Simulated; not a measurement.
Cs II, 54 electrons, occupied as [Kr] 4d9.75 5s2 5p6 6s0.25 (fractional occupations, a model configuration).

All-electron calculation, scalar-relativistic Kohn-Sham, PBEsol, spin-polarised, spherical densities, point nucleus; open shells are filled with parallel spins first (spin-orbit coupling, left out, can overturn this in heavy ions). Program: a radial shooting solver on a logarithmic mesh with Libxc functionals.

Energy parts (hartree):
total: -7782.9770
kinetic: 8199.9821
electron-nucleus: -18821.3257
Hartree: 3026.9168
exchange-correlation: -188.5503

Orbitals (lengths in bohr, moments of r in powers of bohr; r(max) is where P^2 peaks):
| orbital | occ. | eigenvalue (hartree) | r(max) |
|---|---|---|---|
| 1s up | 1 | -1315.340 | 0.01679 |
| 1s down | 1 | -1315.340 | 0.01679 |
| 2s up | 1 | -206.6289 | 0.09492 |
| 2s down | 1 | -206.6253 | 0.09492 |
| 2p up | 3 | -185.4168 | 0.07620 |
| 2p down | 3 | -185.4139 | 0.07620 |
| 3s up | 1 | -43.21562 | 0.2726 |
| 3s down | 1 | -43.21359 | 0.2726 |
| 3p up | 3 | -36.39085 | 0.2667 |
| 3p down | 3 | -36.38860 | 0.2667 |
| 3d up | 5 | -26.36941 | 0.2203 |
| 3d down | 5 | -26.36617 | 0.2204 |
| 4s up | 1 | -8.40824 | 0.6422 |
| 4s down | 1 | -8.39790 | 0.6422 |
| 4p up | 3 | -6.22201 | 0.6724 |
| 4p down | 3 | -6.21175 | 0.6724 |
| 4d up | 5 | -3.03829 | 0.7195 |
| 4d down | 4.75 | -3.02855 | 0.7195 |
| 5s up | 1 | -1.23715 | 1.531 |
| 5s down | 1 | -1.23436 | 1.532 |
| 5p up | 3 | -0.73737 | 1.756 |
| 5p down | 3 | -0.73475 | 1.757 |
| 6s up | 0.25 | -0.22802 | 4.124 |

The highest occupied level is 6s up at -6.205 eV. Summed over all electrons, <r^2> = 55.58 bohr^2, which gives a Langevin (diamagnetic) susceptibility term of -44 x 10^-6 cm^3/mol. Spin moment in Bohr magnetons: 0.5. The density falls to 0.001 e/bohr^3 at r = 4.13 bohr.

Timing: the run behind this took 0.32 s on one thread (processor not recorded).
